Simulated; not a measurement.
Reactions of CH6SSeSi, SMILES `CS[SiH2][SeH]`.

Calculated with an electronic-structure code (gas phase, PBE0-D4/def2-TZVP geometries, no zero-point term in ΔE). CCSD(T)/CBS adds triple-zeta CCSD(T) − MP2 to the extrapolated MP2 energy (def2 sets, frozen cores). This one scheme is used for every species. DFT in def2-TZVPP. B3LYP here is the variant with VWN-RPA as its local correlation; programs differ in this. For Ga, Ge, Se outer-core shells are correlated without core-valence functions, which leaves a few kJ/mol of doubt a bond. Scalar relativity is left out up to krypton. Each species was taken in one conformer, which may not be the lowest. Close contacts that the SMILES don't draw, and that count in the energies: Se···Al 2.75 Å in `[AlH2][BH]C[SeH]`.

```json
{"reaction": "`CS[SiH2][SeH]` + `OC(F)[SiH2]S` → `CS[SiH2][SiH2]S` + `OC(F)[SeH]`", "MP2/CBS(def2) (kJ/mol)": "91", "B3LYP-D4 (kJ/mol)": "81", "PBE0-D4 (kJ/mol)": "76", "ωB97M-V (kJ/mol)": "89", "CCSD(T)/CBS(def2) (kJ/mol)": "85"}
{"reaction": "`CS[SiH2][SeH]` + `C1CO1` → `[SeH]C1CO1` + `CS[SiH3]`", "MP2/CBS(def2) (kJ/mol)": "118", "B3LYP-D4 (kJ/mol)": "110", "PBE0-D4 (kJ/mol)": "115", "ωB97M-V (kJ/mol)": "111", "CCSD(T)/CBS(def2) (kJ/mol)": "114"}
{"reaction": "`CS[SiH2][SeH]` + `[F][Al]([SiH3])[SH]` → `C[S][Al]([F])[SiH3]` + `S[SiH2][SeH]`", "MP2/CBS(def2) (kJ/mol)": "13", "B3LYP-D4 (kJ/mol)": "12", "PBE0-D4 (kJ/mol)": "12", "ωB97M-V (kJ/mol)": "12", "CCSD(T)/CBS(def2) (kJ/mol)": "12"}
{"reaction": "`CS[SiH2][SeH]` + `[NH2][GaH2]` → `C[NH][GaH2]` + `S[SiH2][SeH]`", "MP2/CBS(def2) (kJ/mol)": "37", "B3LYP-D4 (kJ/mol)": "29", "PBE0-D4 (kJ/mol)": "31", "ωB97M-V (kJ/mol)": "31", "CCSD(T)/CBS(def2) (kJ/mol)": "32"}
{"reaction": "`CS[SiH2][SeH]` + H–F → `F[SiH2][SeH]` + CH₃SH", "MP2/CBS(def2) (kJ/mol)": "-63", "B3LYP-D4 (kJ/mol)": "-75", "PBE0-D4 (kJ/mol)": "-61", "ωB97M-V (kJ/mol)": "-76", "CCSD(T)/CBS(def2) (kJ/mol)": "-69"}
{"reaction": "`CS[SiH2][SeH]` + `CCC[BH][AlH2]` → `CC[SiH2]SC` + `[AlH2][BH]C[SeH]`", "MP2/CBS(def2) (kJ/mol)": "50", "B3LYP-D4 (kJ/mol)": "52", "PBE0-D4 (kJ/mol)": "48", "ωB97M-V (kJ/mol)": "48", "CCSD(T)/CBS(def2) (kJ/mol)": "49"}
{"reaction": "`CS[SiH2][SeH]` + `F[SiH](F)[SeH]` → `F[Si](F)([SeH])[SeH]` + `CS[SiH3]`", "MP2/CBS(def2) (kJ/mol)": "5", "B3LYP-D4 (kJ/mol)": "1", "PBE0-D4 (kJ/mol)": "2", "ωB97M-V (kJ/mol)": "1", "CCSD(T)/CBS(def2) (kJ/mol)": "4"}
{"reaction": "`CS[SiH2][SeH]` + `C[BH][GeH2][Cl]` → `CB[SiH2]SC` + `[Cl][GeH2][SeH]`", "MP2/CBS(def2) (kJ/mol)": "35", "B3LYP-D4 (kJ/mol)": "26", "PBE0-D4 (kJ/mol)": "27", "ωB97M-V (kJ/mol)": "29", "CCSD(T)/CBS(def2) (kJ/mol)": "31"}
{"reaction": "`CS[SiH2][SeH]` + `N[SiH2]F` → `N[SiH](F)[SeH]` + `CS[SiH3]`", "MP2/CBS(def2) (kJ/mol)": "9", "B3LYP-D4 (kJ/mol)": "6", "PBE0-D4 (kJ/mol)": "5", "ωB97M-V (kJ/mol)": "4", "CCSD(T)/CBS(def2) (kJ/mol)": "6"}
{"reaction": "`CS[SiH2][SeH]` + `[CH3][GeH]([F])[SH]` → `[CH3][GeH]([F])[SeH]` + `CS[SiH2]S`", "MP2/CBS(def2) (kJ/mol)": "-9", "B3LYP-D4 (kJ/mol)": "-11", "PBE0-D4 (kJ/mol)": "-10", "ωB97M-V (kJ/mol)": "-10", "CCSD(T)/CBS(def2) (kJ/mol)": "-9"}
```

Largest T1 diagnostic: 0.015, for `C[NH][GaH2]`.

Wall times of runs on species here (2 to 15 atoms): PBE0-D4/def2-TZVPP single point (28 runs), 0.15 to 12 s each on 2 to 4 threads, plus one NVIDIA H100 GPU for one of the runs; B3LYP-D4/def2-TZVPP single point (28 runs), 0.25 to 16 s each on 2 to 4 threads, plus one NVIDIA H100 GPU for one of the runs; B97M-V/def2-TZVPP single point (21 runs), 0.45 to 29 s each on 2 to 4 threads; PBE0-D4/def2-TZVP relaxation (28 runs), 0.76 s to 2.5 min each on 2 to 4 threads, plus one NVIDIA H100 GPU for one of the runs; PBE0-D4/def2-TZVP vibrational analysis (21 runs), 1.2 s to 5.5 min each on 2 to 4 threads; CCSD(T)/def2-TZVPP single point (28 runs), 0.25 s to 15 min each on 2 to 4 threads, plus one NVIDIA H100 GPU for 2 of the runs. They ran on various AMD EPYC, Arm Neoverse and Intel Xeon processors (where recorded). Some hosts and some GPUs were shared, so the times are rough. The program was a development build.
